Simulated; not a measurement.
Trial structure: [Na(OH)]+, multiplicity 2.

```xyz
3

Na    -1.0315    -0.6904    -0.8270
O      0.2773    -0.0137     0.2039
H      0.7542     0.7042     0.6231
```
Charge +1, spin multiplicity 2.

Q: Where does a relaxation with B3LYP (VWN5)/def2-TZVP, unrestricted take it?

A: After 12 energy evaluations the energy has fallen by 72.1 kJ/mol and the intended bonds are there. The end point (C∞v): one imaginary frequency, 98i cm⁻¹. The lowest imaginary mode moves mainly H3. The start was bent (Cs), so symmetry did not hold the run here.
A push along the imaginary mode changes the energy by only 0.00 kJ/mol: the bonds are those of the previous point (now against before: nearly the same geometry). The end point (C∞v): minimum, with the lowest bend now real at 66 cm⁻¹. Since energy and geometry are practically unchanged, the 98i cm⁻¹ was a numerical artefact and not a true saddle; the bending frequencies are not reliable here.

Final geometry:
Bond lengths (Å): Na1–O2 2.261, O2–H3 0.978; angles (°): Na1–O2–H3 179.5.

No other multiplicity that converged ends lower. At the end point <S²> = 0.75. This linear structure has bending modes that are not degenerate, as happens for one component of a Π or Δ state; one real determinant describes such a state only in part. Bonds are judged by distance (1.2 times the sum of covalent radii, 1.32 for bridging hydrogen, 1.5 where pieces are held stiffly; atoms across a flat four-ring of two O, N, S or halogen bridges, and doubly bridged s-block atoms, are not joined).
